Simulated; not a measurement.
Reaction (cleavage of the Si–Al bond): `[AlH2][SiH2]Cl` + `C[SiH](S)Cl` → `C[SiH](Cl)S[SiH2]Cl` + `[AlH3]`

Program: an electronic-structure code. Geometries: PBE0-D4/def2-TZVP. ΔE: electronic, gas phase. CCSD(T)/CBS adds triple-zeta CCSD(T) − MP2 to the extrapolated MP2 energy (def2 sets, frozen cores). This one scheme is used for every species. Functionals use def2-TZVPP. B3LYP here is the variant with VWN-RPA as its local correlation; programs differ in this. One conformer a species, not always the lowest.

```csv
level,ΔE (kJ/mol),difference from CCSD(T)/CBS
PBE-D4,-57.8,11.1
r2SCAN-D4,-66.5,2.4
PBE0-D4,-61.9,7.0
B3LYP-D4,-68.4,0.5
ωB97X-V,-66.6,2.3
PBE,-48.7,20.2
PBE0,-53.7,15.2
B3LYP,-53.6,15.3
MP2/def2-TZVPP,-79.8,-10.9
SCS-MP2/def2-TZVPP,-74.1,-5.2
CCSD/def2-TZVPP,-62.8,6.1
HF/def2-QZVPP,-62.0,6.9
MP2/def2-QZVPP,-81.8,-12.9
HF/CBS(def2),-62.0,6.9
MP2/CBS(def2),-83.4,-14.5
CCSD/CBS(def2),-66.4,2.5
CCSD(T)/CBS,-68.9,0
```

Largest T1 diagnostic among the species: 0.010.

In def2-TZVPP, CCSD(T) changes the Hartree–Fock value by −3.3 kJ/mol (the triples alone add −2.5 kJ/mol) and MP2 changes it by −17.8 kJ/mol. The D4 term adds −14.8 kJ/mol with B3LYP and −8.3 kJ/mol with PBE0; it sums over pairs of atoms, weighted by their polarisabilities, and B3LYP, whose exchange is more repulsive, gets the larger term.

CCSD(T)/CBS has its own doubt, a few kJ/mol and more with outer-core shells, so smaller differences from it don't rank the levels.

Wall times of runs on species here (4 to 12 atoms): PBE0-D4/def2-TZVPP single point (4 runs), 0.35 to 4.5 s each on 2 threads, plus one NVIDIA H100 GPU for one of the runs; PBE0-D4/def2-TZVP vibrational analysis (3 runs), 6 s to 2.1 min each on 2 threads. They ran on AMD EPYC 7R13 or Arm Neoverse V1 (where recorded). Some hosts and some GPUs were shared with other jobs. The program was a development build.
